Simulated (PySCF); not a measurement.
C7H7, charge +1, singlet, at a GFN2-xTB geometry (a state made from the parent by changing its charge); PySCF with DF-PBE/6-31+G*.

Here is a job for PySCF.
```python
from pyscf import gto, scf, dft

mol = gto.Mole()
mol.atom = '''
    C     2.341298   -0.216557    0.050682
    C     0.983721   -0.090989    0.021295
    C     0.365458    1.203046   -0.097174
    C    -0.998848    1.314949   -0.125493
    C    -1.796707    0.166185   -0.038893
    C    -1.227442   -1.109030    0.077300
    C     0.134192   -1.249261    0.107990
    H     2.990704    0.645080   -0.013569
    H     2.818365   -1.182385    0.139319
    H     0.997658    2.076426   -0.162660
    H    -1.467050    2.283766   -0.214261
    H    -2.873171    0.265752   -0.062196
    H    -1.868696   -1.975229    0.142052
    H     0.592154   -2.223475    0.197075
'''
mol.basis = '6-31+g*'
mol.charge = 1
mol.spin = 0
mol.verbose = 5
mol.build()

mf = dft.RKS(mol)
mf.xc = 'pbe'
mf = mf.density_fit(auxbasis='def2-universal-jkfit')
mf.kernel()
```

What the program printed (banner, timings and long lists left out):

```
PySCF version 2.14.0

[INPUT] verbose = 5
[INPUT] max_memory = 4000
[INPUT] num. atoms = 14
[INPUT] num. electrons = 48
[INPUT] charge = 1
[INPUT] spin (= nelec alpha-beta = 2S) = 0
[INPUT] symmetry False subgroup None
[INPUT] Mole.unit = angstrom
[INPUT] Symbol           X                Y                Z      unit          X                Y                Z       unit  Magmom
[...]
[INPUT] ---------------- BASIS SET ----------------
[INPUT] l, kappa, [nprim/nctr], expnt,             c_1 c_2 ...
[INPUT] C
[...]
                                457.36951         0.0140373
                                103.94869         0.0688426
                                29.210155         0.2321844
                                9.286663          0.4679413
                                3.163927          0.362312
[...]
                                1.8812885         -0.1608542
                                0.5442493         1.1434564
[...]
                                1.8812885         0.316424
                                0.5442493         0.7443083
[...]
[INPUT] H
[...]
                                2.8253937         0.23472695
                                0.6401217         0.81375733
[...]
nuclear repulsion = 261.188840996369
number of shells = 70
number of NR pGTOs = 245
number of NR cGTOs = 140
basis = 6-31+g*
ecp = {}

******** <class 'pyscf.df.df_jk.DFRKS'> ********
method = DFRKS
initial guess = minao
damping factor = 0
level_shift factor = 0
DIIS = <class 'pyscf.scf.diis.CDIIS'>
diis_start_cycle = 1
diis_space = 8
diis_damp = 0
SCF conv_tol = 1e-09
SCF conv_tol_grad = None
SCF max_cycles = 50
direct_scf = False
XC library pyscf.dft.libxc version 7.1.2
    S. Lehtola, C. Steigemann, M. J. T. Oliveira, and M. A. L. Marques,  SoftwareX 7, 1–5 (2018)
XC functionals = pbe
    J. P. Perdew, K. Burke, and M. Ernzerhof,  Phys. Rev. Lett. 77, 3865 (1996)
    J. P. Perdew, K. Burke, and M. Ernzerhof,  Phys. Rev. Lett. 78, 1396 (1997)
    J. P. Perdew, K. Burke, and M. Ernzerhof,  Phys. Rev. Lett. 77, 3865 (1996)
    J. P. Perdew, K. Burke, and M. Ernzerhof,  Phys. Rev. Lett. 78, 1396 (1997)
radial grids:
    Treutler-Ahlrichs [JCP 102, 346 (1995); DOI:10.1063/1.469408] (M4) radial grids

becke partition: Becke, JCP 88, 2547 (1988); DOI:10.1063/1.454033
pruning grids: <function nwchem_prune>
grids dens level: 3
symmetrized grids: False
atomic radii adjust function: <function treutler_atomic_radii_adjust>
small_rho_cutoff = 0
Set gradient conv threshold to 3.16228e-05
Initial guess from minao.
atom C rad-grids = 75, ang-grids = [ 50  50  50  50  50  50  50  50  50  50  50  50  50  50  50  50  50  50
  50  50  50  50  86  86  86  86  86  86  86  86  86  86 266 266 266 266
 266 266 302 302 302 302 302 302 302 302 302 302 302 302 302 302 302 302
 302 302 302 302 266 266 266 266 266 266 266 266 266 266 266 266 266 266
 266 266 266]
atom H rad-grids = 50, ang-grids = [ 50  50  50  50  50  50  50  50  50  50  50  50  50  50  50  86  86  86
  86 266 266 266 266 266 302 302 302 302 302 302 302 302 302 302 302 302
 302 266 266 266 266 266 266 266 266 266 266 266 266 266]
tot_boxes 2880, boxes in each direction [16 14  8]
Padding 6 grids
tot grids = 167488
nelec by numeric integration = 48.9959273211842
num shells = 217, num cGTOs = 651
E1 = -877.334980914815  E2 = 344.8009216235821  Ecoul = 384.8060734660317  Exc = -40.00515184244962
init E= -271.345218294864
cond(S) = 2197834.821268893
[...]
  mo_energy =
[-9.99738901e+00 -9.99737628e+00 -9.99565022e+00 -9.99371708e+00
 -9.99371150e+00 -9.99356197e+00 -9.99304438e+00 -8.79782273e-01
 -8.00688683e-01 -7.78948074e-01 -6.98141487e-01 -6.33594151e-01
 -6.07696693e-01 -5.40304207e-01 -5.17121519e-01 -4.90313967e-01
 -4.63552982e-01 -4.53595047e-01 -4.26271094e-01 -4.11565014e-01
 -4.01008842e-01 -3.76235877e-01 -3.31465539e-01 -3.11178620e-01
 -2.10909968e-01 -1.07620180e-01 -8.05091606e-02 -2.31077677e-02
 -3.38977350e-03 -3.26002470e-03  1.94430959e-02  2.18878086e-02
  2.48517875e-02  3.48504594e-02  4.55867290e-02  4.78358938e-02
  4.98810274e-02  6.97798299e-02  7.80715827e-02  8.38935402e-02
  1.03436588e-01  1.08881332e-01  1.09411558e-01  1.15970861e-01
  1.21663982e-01  1.26011998e-01  1.32244876e-01  1.37600745e-01
  1.37675362e-01  1.45937907e-01  1.60905814e-01  1.67129206e-01
  1.80515265e-01  1.83343187e-01  1.93471018e-01  2.05532967e-01
  2.09532473e-01  2.15101656e-01  2.22548961e-01  2.25879281e-01
  2.28848029e-01  2.38305395e-01  2.58997346e-01  2.62238362e-01
  2.62934439e-01  2.85057931e-01  3.05778313e-01  3.10998893e-01
  4.37488110e-01  4.70964816e-01  5.49805019e-01  5.67066662e-01
  5.68569985e-01  5.91672483e-01  6.05662717e-01  6.18386673e-01
  6.20066863e-01  6.45214326e-01  6.48689518e-01  6.48939995e-01
  6.66874995e-01  6.81205134e-01  6.86530618e-01  7.24940183e-01
  7.33832421e-01  7.98582668e-01  8.11920785e-01  8.43900420e-01
  8.44034021e-01  8.79962783e-01  9.08762849e-01  9.10960011e-01
  9.36407425e-01  9.69712399e-01  9.93544499e-01  1.00282969e+00
  1.06349035e+00  1.06406541e+00  1.07725098e+00  1.09065368e+00
  1.16072168e+00  1.18999810e+00  1.21594615e+00  1.27935422e+00
  1.30884086e+00  1.31107705e+00  1.33475696e+00  1.34031039e+00
  1.34182282e+00  1.39186197e+00  1.52177932e+00  1.62574697e+00
  1.64899260e+00  1.78280602e+00  1.79350289e+00  1.79977186e+00
  1.82975558e+00  1.84863724e+00  1.86067964e+00  1.91601287e+00
  1.96539639e+00  2.00304452e+00  2.02435953e+00  2.06912077e+00
  2.07451337e+00  2.11289504e+00  2.15898057e+00  2.19399062e+00
  2.26352350e+00  2.29030715e+00  2.43506581e+00  2.46539335e+00
  2.47317444e+00  2.57194811e+00  2.57914097e+00  2.58499871e+00
  2.65881741e+00  2.77443587e+00  2.92596706e+00  3.22438718e+00]
nelec by numeric integration = 48.00003430932248
E1 = -872.4143622764531  E2 = 340.96045242751796  Ecoul = 381.069834351467  Exc = -40.10938192394905
cycle= 1 E= -270.265068852567  delta_E= 1.08  |g|= 0.315  |ddm|= 9.89
[...]
  mo_energy =
[...]
  1.02102618e+00  1.05178226e+00  1.08213722e+00  1.15796869e+00
  1.16755367e+00  1.17955365e+00  1.20269671e+00  1.21163792e+00
  1.22142399e+00  1.25232052e+00  1.37003852e+00  1.49588550e+00
  1.53302312e+00  1.65794239e+00  1.66105985e+00  1.66811536e+00
  1.71477273e+00  1.72044350e+00  1.74125717e+00  1.78988278e+00
  1.84983352e+00  1.87896352e+00  1.90767890e+00  1.93751350e+00
  1.94560835e+00  1.98689767e+00  2.03932770e+00  2.06724488e+00
  2.13469284e+00  2.15302200e+00  2.31206298e+00  2.34479598e+00
  2.35428606e+00  2.46054724e+00  2.46840959e+00  2.47569366e+00
  2.54804990e+00  2.64660042e+00  2.81186935e+00  3.11458903e+00]
nelec by numeric integration = 48.000038347935465
E1 = -870.2478189677361  E2 = 338.76477925346705  Ecoul = 378.6913676994141  Exc = -39.926588445947075
cycle= 10 E= -270.2941987179  delta_E= -8.45e-10  |g|= 3.69e-05  |ddm|= 0.00018
[...]
  mo_energy =
[-1.01463146e+01 -1.01286873e+01 -1.01236280e+01 -1.01190252e+01
 -1.01190227e+01 -1.00990008e+01 -1.00989969e+01 -9.99922478e-01
 -9.25616295e-01 -8.90164075e-01 -8.25141383e-01 -7.54461151e-01
 -7.31006468e-01 -6.66611726e-01 -6.34080575e-01 -6.17962642e-01
 -5.80846522e-01 -5.76881303e-01 -5.62416814e-01 -5.48872872e-01
 -5.15755947e-01 -4.97121566e-01 -4.71541737e-01 -4.38944813e-01
 -3.56423669e-01 -2.36694020e-01 -2.17447733e-01 -1.49549371e-01
 -1.28231594e-01 -1.26798137e-01 -1.06642802e-01 -1.06273388e-01
 -1.00443112e-01 -9.31833430e-02 -8.23992848e-02 -7.29577697e-02
 -7.23190523e-02 -5.42143325e-02 -4.73339830e-02 -3.79731320e-02
 -3.51437053e-02 -1.54176692e-02 -1.14287163e-02 -1.13566681e-02
 -2.20318145e-03  1.10214659e-02  1.32270562e-02  1.37965318e-02
  1.63989515e-02  2.65172200e-02  3.91322028e-02  5.45288470e-02
  5.46453852e-02  6.82702671e-02  7.14094300e-02  8.43128772e-02
  9.02062344e-02  9.85254359e-02  1.03538561e-01  1.07574087e-01
  1.10574666e-01  1.14963260e-01  1.39872709e-01  1.43841476e-01
  1.55946006e-01  1.62012529e-01  1.80205249e-01  1.90564770e-01
  3.19194306e-01  3.52172456e-01  4.26847537e-01  4.33109291e-01
  4.44189519e-01  4.49740230e-01  4.86889425e-01  4.88104205e-01
  4.97721922e-01  5.12739806e-01  5.20241083e-01  5.22335696e-01
  5.43005653e-01  5.43620348e-01  5.58086161e-01  5.93455306e-01
  5.95334235e-01  6.75018119e-01  6.77400799e-01  7.17744760e-01
  7.25221524e-01  7.53252739e-01  7.75603722e-01  7.80435524e-01
  8.06438058e-01  8.44138673e-01  8.53825800e-01  8.70035993e-01
  9.24756419e-01  9.28797627e-01  9.44611744e-01  9.66671412e-01
  1.02102728e+00  1.05178482e+00  1.08213755e+00  1.15796817e+00
  1.16755420e+00  1.17955489e+00  1.20269699e+00  1.21163776e+00
  1.22142288e+00  1.25232026e+00  1.37003995e+00  1.49588659e+00
  1.53302404e+00  1.65794278e+00  1.66106065e+00  1.66811551e+00
  1.71477186e+00  1.72044502e+00  1.74125777e+00  1.78988346e+00
  1.84983324e+00  1.87896340e+00  1.90767811e+00  1.93751491e+00
  1.94560841e+00  1.98689918e+00  2.03932704e+00  2.06724503e+00
  2.13469352e+00  2.15302445e+00  2.31206416e+00  2.34479627e+00
  2.35428549e+00  2.46054807e+00  2.46840904e+00  2.47569326e+00
  2.54805056e+00  2.64660169e+00  2.81187048e+00  3.11458952e+00]
nelec by numeric integration = 48.000038347860446
E1 = -870.2477616181602  E2 = 338.76472190354934  Ecoul = 378.69130870868577  Exc = -39.92658680513645
cycle= 11 E= -270.294198718242  delta_E= -3.42e-10  |g|= 5.92e-06  |ddm|= 0.000119
[...]
  mo_energy =
[-1.01463117e+01 -1.01286866e+01 -1.01236284e+01 -1.01190240e+01
 -1.01190216e+01 -1.00989990e+01 -1.00989951e+01 -9.99921881e-01
 -9.25615619e-01 -8.90163277e-01 -8.25140383e-01 -7.54460991e-01
 -7.31005219e-01 -6.66611182e-01 -6.34079391e-01 -6.17962008e-01
 -5.80846105e-01 -5.76880950e-01 -5.62414880e-01 -5.48872358e-01
 -5.15755808e-01 -4.97121299e-01 -4.71541215e-01 -4.38944220e-01
 -3.56422556e-01 -2.36693663e-01 -2.17447095e-01 -1.49549031e-01
 -1.28231149e-01 -1.26797710e-01 -1.06642425e-01 -1.06273211e-01
 -1.00443120e-01 -9.31831871e-02 -8.23992471e-02 -7.29573303e-02
 -7.23184286e-02 -5.42142400e-02 -4.73336041e-02 -3.79729219e-02
 -3.51433075e-02 -1.54176025e-02 -1.14285528e-02 -1.13563869e-02
 -2.20318144e-03  1.10217303e-02  1.32272916e-02  1.37967302e-02
  1.63988505e-02  2.65176484e-02  3.91325358e-02  5.45288099e-02
  5.46455469e-02  6.82704355e-02  7.14096666e-02  8.43130636e-02
  9.02063677e-02  9.85257719e-02  1.03538821e-01  1.07574436e-01
  1.10574788e-01  1.14963672e-01  1.39872917e-01  1.43841581e-01
  1.55945974e-01  1.62012550e-01  1.80206039e-01  1.90565357e-01
  3.19194520e-01  3.52172936e-01  4.26847976e-01  4.33110005e-01
  4.44190164e-01  4.49741238e-01  4.86889829e-01  4.88104655e-01
  4.97722277e-01  5.12739817e-01  5.20241367e-01  5.22336819e-01
  5.43005884e-01  5.43620850e-01  5.58087012e-01  5.93455687e-01
  5.95334467e-01  6.75019743e-01  6.77400907e-01  7.17744328e-01
  7.25221708e-01  7.53253074e-01  7.75604875e-01  7.80435819e-01
  8.06438691e-01  8.44138950e-01  8.53827004e-01  8.70036228e-01
  9.24757240e-01  9.28797498e-01  9.44612029e-01  9.66671804e-01
  1.02102810e+00  1.05178595e+00  1.08213766e+00  1.15796863e+00
  1.16755468e+00  1.17955525e+00  1.20269706e+00  1.21163787e+00
  1.22142342e+00  1.25232097e+00  1.37004226e+00  1.49588719e+00
  1.53302463e+00  1.65794391e+00  1.66106114e+00  1.66811558e+00
  1.71477231e+00  1.72044540e+00  1.74125848e+00  1.78988439e+00
  1.84983372e+00  1.87896383e+00  1.90767875e+00  1.93751625e+00
  1.94560872e+00  1.98689941e+00  2.03932759e+00  2.06724661e+00
  2.13469495e+00  2.15302556e+00  2.31206451e+00  2.34479659e+00
  2.35428585e+00  2.46054852e+00  2.46840965e+00  2.47569383e+00
  2.54805114e+00  2.64660237e+00  2.81187125e+00  3.11458992e+00]
nelec by numeric integration = 48.00003834786414
E1 = -870.2477435113377  E2 = 338.76470379676385  Ecoul = 378.69128714409334  Exc = -39.92658334732947
Extra cycle  E= -270.294198718205  delta_E= 3.71e-11  |g|= 1.18e-05  |ddm|= 7.06e-05
converged SCF energy = -270.294198718205
```
